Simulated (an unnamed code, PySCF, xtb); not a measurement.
Stretching the Be1–H2 bond and 1 like it together in BeH2 (SMILES [BeH2]) (multiplicity 1 held, fragments rigid). Energies count from the point at 1.330 Å.
Geometry at that point (charge 0, multiplicity 1):
```csv
atom,x (Å),y (Å),z (Å)
Be,0.0000,0.0000,0.0000
H,0.0000,0.0000,-1.3301
H,0.0000,0.0000,1.3301
```

```
level                                  energy at R = 4.256 Å (kJ/mol)  minus FCI/cc-pVTZ  cost
-------------------------------------  ------------------------------  -----------------  ----
GFN2-xTB                                                        903.3              298.7     -
R-HF/3-21G                                                     1201.0              596.4     -
R-HF/6-31G*                                                    1203.3              598.7     -
U-HF/6-31G*                                                     529.4              -75.2     -
R-HF/cc-pVTZ                                                   1155.9              551.3     -
U-HF/cc-pVTZ                                                    521.6              -83.0     -
R-PBE/cc-pVTZ                                                   809.9              205.3    ×1
U-PBE/cc-pVTZ                                                   617.4               12.8     -
R-r2SCAN/cc-pVTZ                                                862.8              258.2    ×3
U-r2SCAN/cc-pVTZ                                                636.8               32.2     -
R-B3LYP/6-31G*                                                  910.2              305.6     -
R-B3LYP/cc-pVTZ                                                 893.4              288.8    ×1
U-B3LYP/cc-pVTZ                                                 649.0               44.4     -
R-wB97X-V/cc-pVTZ                                              1084.6              480.0    ×5
U-wB97X-V/cc-pVTZ                                               637.5               32.9     -
R-MP2/cc-pVTZ                                                   558.0              -46.6     -
U-MP2/cc-pVTZ                                                   617.5               12.9     -
R-SCS-MP2/cc-pVTZ                                               441.5             -163.1     -
U-SCS-MP2/cc-pVTZ                                               633.2               28.6     -
R-CCSD/cc-pVTZ                                                  606.5                1.9     -
U-CCSD/cc-pVTZ                                                  602.6               -2.0     -
R-CCSD(T)/cc-pVTZ                                               558.2              -46.4    ×4
U-CCSD(T)/cc-pVTZ                                               604.1               -0.4     -
R-CCSDT/cc-pVTZ                                                 604.1               -0.5     -
R-CCSDT(Q)/cc-pVTZ                                              605.3                0.7   ×20
CASSCF(4,4)/cc-pVTZ                                             543.6              -61.0     -
SC-NEVPT2 on CASSCF(4,4)/cc-pVTZ                                598.9               -5.7     -
FIC-NEVPT4(SD) on CASSCF(4,4)/cc-pVTZ                           615.1               10.5     -
FIC-MRCISD on CASSCF(4,4)/cc-pVTZ                               604.0               -0.5     -
FIC-MRCISD+Q on CASSCF(4,4)/cc-pVTZ                             603.5               -1.1     -
FCI/cc-pVTZ                                                     604.6                0.0     -
```

 Full CI is exact for the correlated electrons in its own basis alone.

The rows run from 441.5 (R-SCS-MP2/cc-pVTZ) to 1203.3 kJ/mol (R-HF/6-31G*). In cc-pVTZ the value moves R-HF 1155.9, R-MP2 558.0, R-CCSD 606.5, R-CCSD(T) 558.2, a shift of -597.7 from R-HF to R-CCSD(T). The R-CCSD(T) value, 46.4 kJ/mol below full CI, is a failure of the method and not the true energy of the stretched bonds: this far out the closed-shell reference is poor and the perturbative triples overshoot, although R-CCSD happens to land within 1.9 kJ/mol of full CI. The 4 U-functionals in cc-pVTZ without D3 or D4 span 31.6, from U-PBE to U-B3LYP.

Restricted levels (R-, RO-) in cc, def2 and unpolarised 6-31G sets keep to the state of the molecule at rest. U- levels take the lowest unrestricted solution at each point, which mixes spins at long bonds. Active spaces are followed from a long bond inwards. Full CI gives the lowest state of the spin. Curves can end on different states.

Frozen-core correlation. Rows in 3-21G, 6-31G* carry no dispersion term and start afresh at each structure (6-31G* with six Cartesian d functions).

Doubts at one or more of the structures used: a restricted determinant that unrestricted orbitals would lower (R-HF/3-21G, R-HF/6-31G*, R-HF/cc-pVTZ, R-PBE/cc-pVTZ, R-r2SCAN/cc-pVTZ, R-B3LYP/6-31G*, R-B3LYP/cc-pVTZ, R-wB97X-V/cc-pVTZ, R-MP2/cc-pVTZ, R-SCS-MP2/cc-pVTZ, R-CCSD/cc-pVTZ, R-CCSD(T)/cc-pVTZ, R-CCSDT/cc-pVTZ, R-CCSDT(Q)/cc-pVTZ); a spin-contaminated determinant (U-HF/6-31G*, U-HF/cc-pVTZ, U-PBE/cc-pVTZ, U-r2SCAN/cc-pVTZ, U-B3LYP/cc-pVTZ, U-wB97X-V/cc-pVTZ, U-MP2/cc-pVTZ, U-SCS-MP2/cc-pVTZ, U-CCSD/cc-pVTZ, U-CCSD(T)/cc-pVTZ); other coupled-cluster roots lie near (R-CCSD/cc-pVTZ, R-CCSD(T)/cc-pVTZ, R-CCSDT/cc-pVTZ, R-CCSDT(Q)/cc-pVTZ); T1 above 0.05 (R-CCSD/cc-pVTZ, U-CCSD/cc-pVTZ, R-CCSD(T)/cc-pVTZ, U-CCSD(T)/cc-pVTZ, R-CCSDT/cc-pVTZ, R-CCSDT(Q)/cc-pVTZ).

Codes used: unnamed code; PySCF for 3-21G rows, 6-31G* rows; xtb for the GFN methods. Each number belongs to the level named beside it. The GFN methods have no spin term and hold the electronic entropy of 300 K.

Costs are rough ratios of core time to R-PBE/cc-pVTZ (about 0.8 s over the structures, on one shared machine); a dash marks a level with no comparable run of its own.
